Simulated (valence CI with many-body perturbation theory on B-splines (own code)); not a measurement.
# Ac⁵⁸⁺: what each term of the Hamiltonian does

Calculated by valence CI with perturbative core correlation (CI+MBPT): three valence electrons over a frozen Dirac-Fock core [Ar] 3d10, radial functions for each j: 11 s, 11 p, 9 d, 7 f, 5 g, 2 h, 1 i, with the one-electron correlation potential Σ1 (screened to all orders), the two-electron term Σ2, the three-electron term Σ3, Breit, model QED; selected single and double excitations, second order for the rest (own B-spline code, finite nucleus).

The last digits are not significant, and no measured levels were compared; by estimate large intervals hold to a few tenths of a per cent, small ones and those within an open d or f shell to about a per cent.

Each rung adds one term. CI alone is the Dirac-Coulomb CI over the frozen core; QED comes last and gives the full result, which names the levels. Energies are above (4s^2 4p1/2) J=1/2 on the same rung, in Ry.

Levels are named by their leading jj configuration (3d3/2^4 stands for four electrons in 3d with j = 3/2), which in mixed levels can hold well under half, so a name can repeat and another be missing. Letters in brackets count levels of one name in rising energy.

| Level | CI alone | Σ1 | Σ2 | Σ3 | Breit | QED | Full |
| --- | --- | --- | --- | --- | --- | --- | --- |
| (4s 4p1/2^2) J=1/2 | 10.210 | -0.0129 | -0.0009 | +0.0006 | +0.1676 | -0.1967 | 10.168 |
| (4s^2 4p3/2) J=3/2 | 19.556 | +0.0323 | +0.0140 | +0.0002 | -0.2106 | +0.0122 | 19.405 |
| (4s 4p1/2 4p3/2) J=3/2 [a] | 28.373 | +0.0191 | +0.0533 | +0.0016 | -0.0453 | -0.1830 | 28.218 |
| (4s 4p1/2 4p3/2) J=5/2 | 29.245 | +0.0193 | +0.0303 | +0.0011 | -0.0584 | -0.1822 | 29.055 |
| (4s 4p1/2 4p3/2) J=3/2 [b] | 30.405 | +0.0190 | -0.0109 | +0.0005 | -0.0574 | -0.1777 | 30.178 |
| (4s 4p1/2 4p3/2) J=1/2 | 30.607 | +0.0196 | -0.0428 | +0.0003 | -0.0444 | -0.1837 | 30.356 |
| (4s^2 4d3/2) J=3/2 | 35.668 | +0.0080 | -0.0581 | +0.0002 | -0.2421 | -0.0410 | 35.335 |
| (4s^2 4d5/2) J=5/2 | 39.558 | +0.0202 | -0.0400 | +0.0004 | -0.3219 | -0.0268 | 39.190 |
| (4p1/2^2 4p3/2) J=3/2 | 40.569 | +0.0060 | -0.0241 | +0.0012 | +0.1073 | -0.3712 | 40.288 |
| (4s 4p1/2 4d3/2) J=3/2 [a] | 43.641 | -0.0060 | +0.0374 | +0.0023 | -0.0811 | -0.2312 | 43.362 |
| (4s 4p1/2 4d3/2) J=5/2 | 44.449 | -0.0058 | +0.0187 | +0.0018 | -0.0938 | -0.2297 | 44.140 |
| (4s 4p1/2 4d3/2) J=1/2 | 45.748 | -0.0056 | -0.0507 | +0.0006 | -0.0806 | -0.2296 | 45.382 |
| (4s 4p1/2 4d3/2) J=3/2 [b] | 45.958 | -0.0049 | -0.0510 | +0.0003 | -0.0823 | -0.2326 | 45.588 |
| (4s 4p3/2^2) J=5/2 | 48.471 | +0.0513 | +0.0431 | +0.0011 | -0.2621 | -0.1694 | 48.135 |
| (4s 4p1/2 4d5/2) J=5/2 [a] | 48.526 | +0.0067 | -0.0025 | +0.0016 | -0.1573 | -0.2198 | 48.155 |
| (4s 4p1/2 4d5/2) J=7/2 | 49.163 | +0.0072 | -0.0151 | +0.0017 | -0.1746 | -0.2181 | 48.764 |
| (4s 4p1/2 4d5/2) J=5/2 [b] | 49.736 | +0.0070 | -0.0252 | +0.0001 | -0.1620 | -0.2207 | 49.335 |
| (4s 4p1/2 4d5/2) J=3/2 | 49.908 | +0.0071 | -0.0457 | +0.0004 | -0.1475 | -0.2252 | 49.497 |
| (4s 4p3/2^2) J=1/2 | 50.097 | +0.0518 | +0.0036 | 0.0000 | -0.2515 | -0.1704 | 49.730 |
| (4s 4p3/2^2) J=3/2 | 50.452 | +0.0519 | -0.0377 | +0.0001 | -0.2576 | -0.1704 | 50.039 |
| (4p1/2^2 4d3/2) J=3/2 | 55.482 | -0.0187 | -0.0195 | +0.0015 | +0.0848 | -0.4248 | 55.105 |
| (4s^2 4f5/2) J=5/2 | 55.939 | +0.0160 | -0.0346 | -0.0015 | -0.3652 | -0.0361 | 55.517 |
| (4s^2 4f7/2) J=7/2 | 57.242 | +0.0253 | -0.0397 | -0.0020 | -0.4133 | -0.0324 | 56.780 |
| (4p1/2 4p3/2^2) J=3/2 | 59.785 | +0.0384 | -0.0265 | +0.0013 | -0.0968 | -0.3636 | 59.338 |
| (4p1/2 4p3/2^2) J=5/2 | 59.889 | +0.0378 | +0.0009 | +0.0014 | -0.1180 | -0.3545 | 59.456 |
| (4p1/2^2 4d5/2) J=5/2 | 60.200 | -0.0054 | -0.0504 | +0.0017 | +0.0003 | -0.4116 | 59.735 |
| (4p1/2 4p3/2^2) J=1/2 | 60.636 | +0.0384 | -0.0154 | +0.0007 | -0.1006 | -0.3594 | 60.200 |
| (4s 4p3/2 4d3/2) J=3/2 [a] | 64.057 | +0.0265 | +0.0034 | +0.0016 | -0.2952 | -0.2169 | 63.577 |
| (4s 4p3/2 4d3/2) J=1/2 [a] | 64.059 | +0.0266 | +0.0082 | +0.0017 | -0.2891 | -0.2167 | 63.590 |
| (4s 4p3/2 4d3/2) J=5/2 [a] | 64.097 | +0.0270 | 0.0000 | +0.0015 | -0.2970 | -0.2207 | 63.608 |
| (4s 4p3/2 4d3/2) J=7/2 | 64.481 | +0.0270 | +0.0076 | +0.0010 | -0.3128 | -0.2156 | 63.988 |

The middle columns are the shifts that each term adds.

Problem. How does the ionisation energy move along the ladder, and which term matters most?

Solution. CI alone 3898.0, + Σ1 3900.2, + Σ2 3900.3, + Σ3 3900.3, + Breit 3894.1, + QED 3893.8 eV. The largest step is Breit, -6.2 eV. NIST lists 3893 ± 6 eV (theoretical).

Cost: the run behind this took 81 s of wall time on one thread of Intel Xeon 6975P-C (Granite Rapids). The host was shared with other jobs, which can slow a run.
